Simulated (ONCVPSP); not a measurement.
**astatine (At): one change to an ONCV potential, before and after**

At, optimised norm-conserving Vanderbilt (ONCV), made with ONCVPSP 4.0.1 (PBEsol, scalar-relativistic). Core [Xe] 4f14, reference 5d10 6s1.5 6p5.5. Waves: 6s: rc 1.75 bohr, ncon 4, nbas 9, qcut 3.4 1/bohr, 2 projectors, debl 2.2 Ha; 6p: rc 2.00 bohr, ncon 4, nbas 7, qcut 3.3 1/bohr, 2 projectors, debl 2 Ha; 5d: rc 1.15 bohr, ncon 3, nbas 6, qcut 8 1/bohr, local. Local part: the d channel. Core correction: Teter function fitted to the true core (icmod 2), fcfact 0.45.

All-electron outer shells of the reference configuration (PBEsol, scalar-relativistic, ld1.x):

```
shell  level (eV)  outermost node (bohr)  outermost maximum (bohr)
   5s     -187.37                   0.43                      0.74
   5p     -117.62                   0.46                      0.81
   5d      -40.38                   0.49                      0.97
   6s      -19.91                   0.93                      1.70
   6p       -7.01                   1.07                      2.16
```

Change: p: rc 2.74.

Cutoffs: the cutoffs (Ha) at which the residual kinetic energy of the hardest occupied pseudo-wave falls to 1 and 0.1 mHa per electron; they do not see the model core or the augmentation charge, which bear on the density cutoff. Errors are all-electron minus pseudo energies relative to the spin-unpolarised reference configuration.

Problem. Predict the effect on cutoff, ghosts and configuration errors.

Solution. The potential gets neither clearly harder nor softer (31 Ha and 73 Ha → 31 Ha and 73 Ha); both files keep a bound ghost (s); of the 4 tests that both files solve, the error grows in 3 and shrinks in 1 by more than 15 % and 0.3 meV (median size 13.0 → 17.9 meV).

```csv
quantity,base,changed
"cutoff, loose",31 Ha,31 Ha
"cutoff, tight",73 Ha,73 Ha
loose cutoff by channel,"s 31 Ha, p 12 Ha, d 29 Ha","s 31 Ha, p 4.7 Ha, d 29 Ha"
bound ghosts,s,s
GHOST(+) flags under 300 eV,p at 43.0 eV,p at 33.3 eV
"error for 5d10 6s2 6p5, meV [ΔE -6.41 eV]",-0.3,+4.1
"error for 5d10 6s2 6p4, meV [ΔE 4.11 eV]",-7.3,-5.4
"error for 5d10 6s2 6p3, meV [ΔE 22.86 eV]",-19,-30
"error for 5d10 6s2 6p2, meV [ΔE 50.56 eV]",-33,-86
s: phases at 1.77 bohr within 0.05 rad from the reference energy up to (Ha; the scan ends near 5),to the end of the scan,to the end of the scan
d: phases at 1.17 bohr within 0.05 rad from the reference energy up to (Ha; the scan ends near 5),to the end of the scan,to the end of the scan
"rms error of d²Exc/dni dnj with the model core, mHa",0.81,0.89
```

 A true bound ghost makes a file unfit for plane-wave use even where its test errors are small: the radial tests pick states by their node count and pass the ghost by.

Of two timed runs behind this, the shorter took 4.7 s of wall time and the longer 5 s, on one thread (processor not recorded).
